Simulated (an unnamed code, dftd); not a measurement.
System: C3H4N2, charge 0, singlet. C3H4N2 (SMILES c1c[nH]cn1).
B3LYP-D3(BJ)/def2-TZVP minimum from the unnamed code:
```
N
H 1 1.0051
C 1 1.3628 2 126.48
N 3 1.3104 1 111.39 2 -180.00
C 4 1.3752 3 105.67 1 0.00
C 5 1.3677 4 110.44 3 0.00
H 6 1.0754 5 132.55 4 180.00
H 5 1.0771 6 128.01 7 0.00
H 3 1.0780 4 126.10 5 -180.00
```

Wanted: enthalpy of formation at 298 K (by atomisation, with harmonic B3LYP-D3(BJ) thermal terms and the atoms' measured values of the G2/97 table; no spin-orbit terms), in kcal/mol. UHF or UKS for unpaired electrons; spin-orbit terms are left out. Correlated methods leave the cores frozen. Rows without X2C or -DK are non-relativistic. CBS(X,Y): correlation extrapolated as X^-3, Hartree-Fock from the larger set. A bracket is a step between two methods taken in the basis named. Functionals run without relativity, which enters their misses. Double hybrids freeze cores in their MP2 part. '+ core + X2C': CCSD(T) terms for core correlation (cc-pwCVTZ) and scalar relativity (cc-pVTZ-DK). For partners of very few electrons the exact lower level stands in for a higher one.

Measured: 31.8 kcal/mol, 132.9 kJ/mol (CRC Handbook, as tabulated in the package chemicals); atomic spin-orbit terms, which the calculations lack, would raise the computed values.

```
level                                                                            program  enthalpy of formation at 298 K (kcal/mol)  error against that value
------------------------------------------------------------------------  --------------  -----------------------------------------  ------------------------
PBE-D3(BJ)/def2-TZVPD                                                    unnamed + dftd3                                      -16.0                     -47.8
PBE/def2-TZVPD                                                                   unnamed                                      -11.8                     -43.6
r2SCAN/def2-TZVPD                                                                unnamed                                       29.3                      -2.5
PBE0-D3(BJ)/def2-TZVPD                                                   unnamed + dftd3                                       14.6                     -17.2
wB97X-V/def2-TZVPD                                                               unnamed                                       26.4                      -5.4
B2GP-PLYP-D4/def2-TZVPD                                                  unnamed + dftd4                                       40.6                       8.8
MP2/cc-pVTZ                                                                      unnamed                                       35.8                       4.0
CCSDT(Q)/cc-pVDZ                                                                 unnamed                                      118.6                      86.8
CCSD(T)/CBS(cc-pVTZ,cc-pVQZ) + [CCSDT(Q) - CCSD(T)]/cc-pVDZ + core + X2C         unnamed                                       30.6                      -1.2
```
